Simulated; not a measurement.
A set of 12 reactions (ligand exchange), with CCSD(T)/CBS values in kJ/mol:

```csv
reaction,ΔE
`N#C[SiH](F)Cl` + CH₃OH → `CO[SiH](Cl)C#N` + H–F,19.9
`C[SiH2][AsH]O` + `S[SiH2]Cl` → `C[SiH2]S[SiH2]Cl` + `O[AsH2]`,-39.4
`[SiH3]S[SiH2]S[SiH3]` + `[OH][Sc]([F])[Cl]` → `[F][Sc]([Cl])[O][SiH3]` + `[SiH3]S[SiH2]S`,-40.1
`BCS[SiH](F)Cl` + `C=N` → `BN=C` + `CS[SiH](F)Cl`,-90.7
`[TeH][Al]1[CH2][O]1` + H–F → `[F][Al]1[CH2][O]1` + H₂Te,-45.0
`[SiH3][SiH2]Br` + CH₃OH → `CO[SiH2][SiH3]` + HBr,11.5
`[SH][Ge][Br]` + NH₃ → `[NH2][Ge][SH]` + HBr,62.1
`BSC(=N)[SiH3]` + `BN` → `BNB` + `N=C([SiH3])S`,-3.9
`[SiH3]O[SiH](Cl)Cl` + `OC(F)(F)F` → `FC(F)(F)O[SiH3]` + `O[SiH](Cl)Cl`,20.0
`[F][SnH2][C](F)(F)F` + `N=C=O` → `O=C=[N][SnH2][F]` + `FC(F)F`,-106.4
`[SiH3]O[SiH](Cl)Cl` + `C=C[SiH2]N` → `C=C[SiH2]N[SiH](Cl)Cl` + `O[SiH3]`,47.8
`CB([SiH3])Cl` + NH₃ → `CB(N)[SiH3]` + HCl,-39.2
```

Program: an electronic-structure code. Geometries: PBE0-D4/def2-TZVP. ΔE: electronic, gas phase. CCSD(T)/CBS is the MP2 limit (def2-TZVPP, def2-QZVPP) plus CCSD(T) − MP2 in def2-TZVPP, frozen cores. This one scheme is used for every species. Functionals use def2-TZVPP. B3LYP here is the variant with VWN-RPA as its local correlation; programs differ in this. Elements past krypton have def2 core potentials. For As, Br, Ge, Sc, Sn, Te outer-core shells are correlated without core-valence functions, which leaves a few kJ/mol of doubt a bond. Scalar relativity is left out up to krypton. One conformer a species, not always the lowest. Close contacts that the SMILES don't draw, and that count in the energies: S···B 2.11 Å in `BCS[SiH](F)Cl`.

(1) Give the mean, mean absolute and largest difference (level minus CCSD(T)/CBS, kJ/mol) for: PBE-D4, PBE0-D4, ωB97M-V, B2PLYP, PBE, r2SCAN, PBE0, B3LYP, MP2/def2-TZVPP, SCS-MP2/def2-TZVPP, CCSD/def2-TZVPP, CCSD(T)/def2-TZVPP, HF/CBS(def2), CCSD/CBS(def2). (An estimate is asked.)

The largest T1 diagnostic in the set is 0.018, for `N=C=O` (customary mark 0.02).

CCSD(T)/CBS is a level of theory with its own doubt, and the functionals carry their triple-zeta basis error, so these figures describe this set and don't rank the functionals.

## Answers

(1) The program gave:
```csv
level,mean,mean absolute,largest
PBE-D4,5.1,8.2,23.9
PBE0-D4,3.5,5.2,13.6
ωB97M-V,-0.4,3.5,-10.9
B2PLYP,-2.3,5.8,-17.0
PBE,4.6,7.9,23.4
r2SCAN,1.1,4.7,-12.9
PBE0,3.0,5.2,-9.4
B3LYP,-2.3,10.2,-30.8
MP2/def2-TZVPP,-1.2,3.0,-9.6
SCS-MP2/def2-TZVPP,-3.4,4.2,-11.0
CCSD/def2-TZVPP,-3.2,4.8,-9.7
CCSD(T)/def2-TZVPP,-1.7,2.4,-6.2
HF/CBS(def2),-8.8,16.3,-34.2
CCSD/CBS(def2),-1.5,2.6,-5.7
```

Wall times of runs on species here (2 to 14 atoms): PBE-D4/def2-TZVPP single point (43 runs), 0.2 to 6 s each on 2 to 4 threads, plus one NVIDIA H100 GPU for 2 of the runs; wB97M-V/def2-TZVPP single point (43 runs), 0.55 to 27 s each on 2 to 4 threads, plus one NVIDIA H100 GPU for 2 of the runs; CCSD(T)/def2-QZVPP single point (11 runs), 0.75 s to 1.9 min each on 2 to 4 threads, plus one NVIDIA H100 GPU for one of the runs; PBE0-D4/def2-TZVP vibrational analysis (36 runs), 1.2 s to 7.9 min each on 2 to 4 threads, plus one NVIDIA H100 GPU for 2 of the runs. They ran on various AMD EPYC, Arm Neoverse and Intel Xeon processors (where recorded). Some hosts and some GPUs were shared with other jobs. The program was a development build.
